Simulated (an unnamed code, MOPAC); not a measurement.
Family: C22H16CoN2O4. Gas-phase values, no solvent. Each species was relaxed from one start; no search for lower structures was made at this level.

Quantity: adiabatic spin-state energy, in kcal/mol. Semi-empirical values (MOPAC) are differences of heats of formation.

Level 1: r2SCAN-D4/def2-SVP // PBE-D3(BJ)/def2-SVP (unnamed code)
Level 2: PM7 // PBE-D3(BJ)/def2-SVP (MOPAC)

| species | level 2 |
|---|---|
| C22H16CoN2O4 with the pieces (SMILES) [O-]c1ccccc1[O-], c1ccc(-c2ccccn2)nc1, multiplicity 6: multiplicity 6 minus multiplicity 2 | 57.9 |

Question: What does level 1 give for each?

Answer: 
- C22H16CoN2O4 with the pieces (SMILES) [O-]c1ccccc1[O-], c1ccc(-c2ccccn2)nc1, multiplicity 6: multiplicity 6 minus multiplicity 2: 10.3
